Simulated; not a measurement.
BaCl, doublet, geometry from GFN2-xTB (such geometries of metal compounds can be far from the true shape) (the spin is typed, not shown lowest) (core potentials on Ba); B3LYP/def2-SVP run with an electronic-structure code.

Starting point, a job that works:

Input for the program:
Input:
```yaml
crystal:
  periodic: [false, false, false]
  atoms:
    - {symbol: Ba, position_ang: [-0.00000000, -0.00000000, -0.58554041]}
    - {symbol: Cl, position_ang: [0.00000000, 0.00000000, 1.92883900]}
basis:
  gaussian:
    orbitals: def2-SVP
hamiltonian:
  xc: b3lyp
magnetization: {spin_polarized: true, initial_magnetization: 1}
```

It converges to -485.60869 Eh.

Edit:
```diff
 magnetization: {spin_polarized: true, initial_magnetization: 1}
+total_charge: 0.5
```

What happens when this is run?

The charge isn't a whole number. The program stops before any SCF cycle: `Error: invalid value for 'total_charge': a molecule in open space takes a whole number`.

Edit:
Input:
```diff
   atoms:
-    - {symbol: Ba, position_ang: [-0.00000000, -0.00000000, -0.58554041]}
-    - {symbol: Cl, position_ang: [0.00000000, 0.00000000, 1.92883900]}
+    - {symbol: Ba, position_ang: [-0.00000000, -0.00000000, -1.10651101]}
+    - {symbol: Cl, position_ang: [0.00000000, 0.00000000, 3.64497745]}
 basis:
```

What does the program do after this edit?

Coordinates in bohr were typed under position_ang. The run ends without an error, but with the wrong result: -485.50473 Eh against -485.60869 Eh for the correct input (65.2 kcal/mol). Signs: <S^2> 0.77 in place of 0.75.

Edit:
```diff
 crystal:
-  periodic: [false, false, false]
   atoms:
```

What happens when this is run?

periodic was left out. The program stops before any SCF cycle: `Error: YAML parse error: error: line 2 column 3: crystal: missing field 'lattice' (a structure is typed as 'lattice' and 'atoms', a molecule's as 'atoms' in Å alone, or read from a run's directory, 'checkpoint')`.

Edit:
```diff
   xc: b3lyp
-magnetization: {spin_polarized: true, initial_magnetization: 1}
```

Predict the outcome of the edited job.

The magnetization block was left out for an open shell. The run ends without an error and gives nearly the same energy, 31.8 µEh from the correct input's -485.60869 Eh.
